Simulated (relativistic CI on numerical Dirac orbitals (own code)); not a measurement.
## Calculated levels, Hs XVIII

Calculated at this level of theory: Dirac-Coulomb-Breit CI, KLI orbitals optimised for each configuration, model QED, unscaled Slater integrals (own radial code, finite nucleus).

Configurations in the expansion (outside the closed core [Xe] 4f14 5d10 6p6): 5f5 6s2, 5f7, 5f6 6s, 5f4 6s2 7s, 5f6 7s, 5f4 6s2 7p, 5f3 6s2 7s2, 5f5 7s2. Levels of other configurations are missing.

The lowest level is 5f5 6s2 4G°_5/2, with 36 % of that term; Hund's rules for 5f5 6s2 give 6H° with J = 5/2, of which the calculation keeps J, while another term leads.

| No. | Configuration | Term | J | E (cm⁻¹) | % | Next component (%) | jj configuration (%) |
| --- | --- | --- | --- | --- | --- | --- | --- |
| 1 | 5f5 6s2 | 4G° | 5/2 | 0.0 | 36 | 28 6H° | 5f5/2^5 (88) |
| 2 | 5f5 6s2 | 6H° | 7/2 | 30345.6 | 54 | 31 4G° | 5f5/2^4 5f7/2 (89) |
| 3 | 5f5 6s2 | 6H° | 5/2 | 36072.0 | 31 | 17 6F° | 5f5/2^4 5f7/2 (83) |
| 4 | 5f5 6s2 | 6F° | 3/2 | 38757.8 | 41 | 33 4F° | 5f5/2^4 5f7/2 (93) |
| 5 | 5f5 6s2 | 6F° | 1/2 | 43542.7 | 54 | 30 4D° | 5f5/2^4 5f7/2 (82) |
| 6 | 5f5 6s2 | 6H° | 9/2 | 47074.3 | 50 | 13 4I° | 5f5/2^4 5f7/2 (66) |
| 7 | 5f5 6s2 | 2L° | 15/2 | 51411.6 | 25 | 22 4M° | 5f5/2^4 5f7/2 (95) |
| 8 | 5f5 6s2 | 6H° | 11/2 | 54241.7 | 28 | 23 4I° | 5f5/2^4 5f7/2 (75) |
| 9 | 5f5 6s2 | 6F° | 7/2 | 56274.4 | 36 | 19 4F° | 5f5/2^4 5f7/2 (59) |
| 10 | 5f5 6s2 | 4I° | 13/2 | 57589.9 | 24 | 18 4L° | 5f5/2^4 5f7/2 (80) |
| 11 | 5f5 6s2 | 6F° | 9/2 | 66209.7 | 23 | 17 4G° | 5f5/2^4 5f7/2 (64) |
| 12 | 5f5 6s2 | 6F° | 5/2 | 72934.1 | 35 | 18 4P° | 5f5/2^3 5f7/2^2 (50) |
| 13 | 5f5 6s2 | 4G° | 11/2 | 76028.8 | 28 | 17 6F° | 5f5/2^4 5f7/2 (55) |
| 14 | 5f5 6s2 | 4I° | 9/2 | 79451.9 | 34 | 17 2H° | 5f5/2^3 5f7/2^2 (78) |
| 15 | 5f5 6s2 | 6H° | 5/2 | 79527.5 | 22 | 19 2F° | 5f5/2^3 5f7/2^2 (75) |
| 16 | 5f5 6s2 | 4F° | 3/2 | 82234.5 | 47 | 33 6F° | 5f5/2^3 5f7/2^2 (84) |
| 17 | 5f5 6s2 | 4M° | 15/2 | 82757.0 | 33 | 29 4I° | 5f5/2^3 5f7/2^2 (92) |
| 18 | 5f5 6s2 | 4K° | 11/2 | 83658.2 | 36 | 27 6H° | 5f5/2^3 5f7/2^2 (69) |
| 19 | 5f5 6s2 | 6P° | 3/2 | 85039.5 | 31 | 29 4P° | 5f5/2^4 5f7/2 (64) |
| 20 | 5f5 6s2 | 6H° | 13/2 | 85303.1 | 39 | 36 4L° | 5f5/2^3 5f7/2^2 (76) |
| 21 | 5f5 6s2 | 2P° | 1/2 | 87503.2 | 60 | 31 6F° | 5f5/2^3 5f7/2^2 (80) |
| 22 | 5f5 6s2 | 4H° | 7/2 | 90310.0 | 35 | 23 6F° | 5f5/2^3 5f7/2^2 (71) |
| 23 | 5f5 6s2 | 4M° | 17/2 | 90907.5 | 57 | 19 4L° | 5f5/2^3 5f7/2^2 (98) |
| 24 | 5f5 6s2 | 4G° | 7/2 | 93790.7 | 38 | 18 2G° | 5f5/2^3 5f7/2^2 (74) |
| 25 | 5f5 6s2 | 4I° | 9/2 | 98503.1 | 27 | 27 6F° | 5f5/2^3 5f7/2^2 (58) |
| 26 | 5f5 6s2 | 4G° | 9/2 | 99692.3 | 30 | 29 4H° | 5f5/2^3 5f7/2^2 (86) |
| 27 | 5f5 6s2 | 4L° | 15/2 | 100104.1 | 52 | 23 4K° | 5f5/2^3 5f7/2^2 (92) |
| 28 | 5f5 6s2 | 2D° | 5/2 | 101129.3 | 24 | 22 2F° | 5f5/2^3 5f7/2^2 (52) |
| 29 | 5f5 6s2 | 4M° | 19/2 | 102013.0 | 39 | 30 2N° | 5f5/2^3 5f7/2^2 (89) |
| 30 | 5f5 6s2 | 4H° | 11/2 | 103097.8 | 25 | 22 4I° | 5f5/2^3 5f7/2^2 (82) |

Energies count from the lowest computed level; ° marks odd parity. Filled j subshells are mostly left out of the jj labels.

The mean weight of the leading LS term, summed over parents, in these 30 levels is 36 %, and that of the leading jj configuration (from the same eigenvectors) 77 %, so jj coupling describes them better and the LS labels are nominal.

At this charge energies of transitions that change n are usually good to better than 1 %, and those within a shell (Δn = 0) to a few per cent. Terms inside the open d or f shell come out 10 to 20 % too wide with unscaled integrals.

LS names give the leading component of a level, which can be under half, so a name can repeat, a term be missing and a line seem to break the LS rules.

Time and hardware: the run behind this took 1.5 s (wall time) on one thread (processor not recorded).
